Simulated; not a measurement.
Values are calculated unless marked as measured or tabulated.
Species: Gd4+. Configuration: [Xe] 4f6. Level of theory: scalar-relativistic Kohn-Sham, BLYP, spin-polarised, spherical densities, finite nucleus; open shells are filled with parallel spins first (spin-orbit coupling, left out, can overturn this in heavy ions); Fermi nuclear charge, rms radius 5.1569 fm (a radial shooting solver on a logarithmic mesh with Libxc functionals).

Normalised radial functions P(r) = r R(r), r in bohr:

r,5p up,5p down
0.003129,0.0073,0.0071
0.003585,0.0092,0.0090
0.004107,0.0116,0.0113
0.004743,0.0148,0.0144
0.005434,0.0185,0.0180
0.006225,0.0232,0.0226
0.00719,0.0293,0.0285
0.008237,0.0364,0.0354
0.009437,0.0451,0.0439
0.01081,0.0555,0.0540
0.01249,0.0687,0.0669
0.01431,0.0834,0.0812
0.01639,0.1004,0.0978
0.01893,0.1208,0.1176
0.02169,0.1420,0.1383
0.02484,0.1645,0.1602
0.02846,0.1872,0.1822
0.03287,0.2096,0.2040
0.03766,0.2268,0.2208
0.04315,0.2371,0.2309
0.04983,0.2368,0.2305
0.05709,0.2217,0.2158
0.06541,0.1889,0.1839
0.07494,0.1359,0.1323
0.08654,0.0578,0.0563
0.09915,-0.0331,-0.0323
0.1136,-0.1330,-0.1295
0.1312,-0.2342,-0.2281
0.1503,-0.3082,-0.3001
0.1722,-0.3427,-0.3336
0.1973,-0.3217,-0.3130
0.2278,-0.2299,-0.2236
0.261,-0.0823,-0.0799
0.2991,0.1039,0.1014
0.3454,0.3042,0.2964
0.3957,0.4506,0.4391
0.4533,0.5131,0.5005
0.5194,0.4640,0.4539
0.5998,0.2871,0.2834
0.6872,0.0273,0.0319
0.7873,-0.2768,-0.2635
0.9093,-0.5865,-0.5666
1.042,-0.8148,-0.7936
1.193,-0.9455,-0.9291
1.367,-0.9665,-0.9592
1.579,-0.8814,-0.8851
1.809,-0.7305,-0.7426
2.073,-0.5497,-0.5663
2.394,-0.3648,-0.3818
2.743,-0.2220,-0.2361
3.142,-0.1201,-0.1300
3.6,-0.0566,-0.0625
4.157,-0.0214,-0.0242
4.763,-0.0071,-0.0082

5p up: eigenvalue -67.757 eV, 3 radial nodes at r = 0.0946, 0.278, 0.696 bohr, <r> = 1.46 bohr, 90 % of the charge inside 2.12 bohr. 5p down: eigenvalue -65.835 eV, 3 radial nodes at r = 0.0946, 0.278, 0.698 bohr, <r> = 1.49 bohr, 90 % of the charge inside 2.15 bohr.

Time and hardware: the calculation behind this took 0.23 s (wall time) on one thread (processor not recorded).
